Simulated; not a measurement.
Reactions of AlBrH4Si (`[SiH3][AlH][Br]`).

Gas-phase electronic energies from the program, PBE0-D4/def2-TZVP geometries. CCSD(T)/CBS is the MP2 limit (def2-TZVPP, def2-QZVPP) plus CCSD(T) − MP2 in def2-TZVPP, frozen cores. This one scheme is used for every species. For Br, Ge outer-core shells are correlated without core-valence functions, which leaves a few kJ/mol of doubt a bond. Scalar relativity is left out up to krypton. Each species was taken in one conformer, which may not be the lowest.

(1) Order these by ΔE at CCSD(T)/CBS, lowest first. (An estimate is asked.)
A. `[SiH3][AlH][Br]` + `CC` → `C[CH2][AlH][Br]` + SiH₄
B. `[SiH3][AlH][Br]` + PH₃ → `[SiH3][AlH][PH2]` + HBr
C. `[SiH3][AlH][Br]` → `[AlH2][Br]` + `[SiH2]`
D. `[SiH3][AlH][Br]` + `[F][GeH2][SiH2]S` → `[SH][AlH][Br]` + `[F][GeH2][SiH2][SiH3]`
E. `[SiH3][AlH][Br]` + `FBN[SiH3]` → `FBN([SiH3])[SiH3]` + `[AlH2][Br]`
F. `[SiH3][AlH][Br]` + `CO[Si](N)(F)Cl` → `CO[Si](N)([SiH3])Cl` + `[F][AlH][Br]`
G. `[SiH3][AlH][Br]` + H₂O → `[OH][AlH][SiH3]` + HBr
H. `[SiH3][AlH][Br]` + H–F → `[F][AlH][Br]` + SiH₄

Largest T1 diagnostic: 0.014, for `[SiH3][AlH][PH2]`.

Results:

(1) H (-178.0 kJ/mol), D (-69.2 kJ/mol), E (-37.9 kJ/mol), F (-20.0 kJ/mol), A (+14.4 kJ/mol), G (+33.1 kJ/mol), B (+119.3 kJ/mol), C (+244.6 kJ/mol).

Wall times of runs on species here: PBE0-D4/def2-TZVP vibrational analysis (17 runs), 0.8 s to 2.9 min each. They ran on 2 to 4 threads of various AMD EPYC, Arm Neoverse and Intel Xeon processors (where recorded). Some shared hosts; development build.
